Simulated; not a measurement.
The numbers below are computed, except where a source is named.
Co+, 26 electrons, occupied as [Ar] 3d8.

Level of theory: Dirac Kohn-Sham, BLYP, spin-unpolarised, spherical densities, point nucleus; open shells fill j = l - 1/2 first (a radial shooting solver on a logarithmic mesh with Libxc functionals).

Energy parts (eV):
part                      energy
total                 -37913.019
kinetic                38484.000
electron-nucleus      -90805.525
Hartree                16034.407
exchange-correlation   -1625.900

Orbitals (lengths in bohr, moments of r in powers of bohr; <r^-3> diverges for s and p1/2):
1s1/2: occ. 2; eigenvalue (eV) -7597.197; <r> 0.05619
2s1/2: occ. 2; eigenvalue (eV) -901.4275; <r> 0.2553
2p1/2: occ. 2; eigenvalue (eV) -782.6294; <r> 0.2228
2p3/2: occ. 4; eigenvalue (eV) -767.7835; <r> 0.2259; <r^-3> 535.7
3s1/2: occ. 2; eigenvalue (eV) -105.4575; <r> 0.7777
3p1/2: occ. 2; eigenvalue (eV) -70.1735; <r> 0.8167
3p3/2: occ. 4; eigenvalue (eV) -68.3430; <r> 0.8269; <r^-3> 66.48
3d3/2: occ. 4; eigenvalue (eV) -12.3876; <r> 1.138; <r^-3> 5.505
3d5/2: occ. 4; eigenvalue (eV) -12.2108; <r> 1.148; <r^-3> 5.380

The highest occupied level is 3d5/2 at -12.211 eV. The density falls to 0.001 e/bohr^3 at r = 3.45 bohr.

Timing: the run behind this needed 0.14 s (wall time) on one thread (processor not recorded).
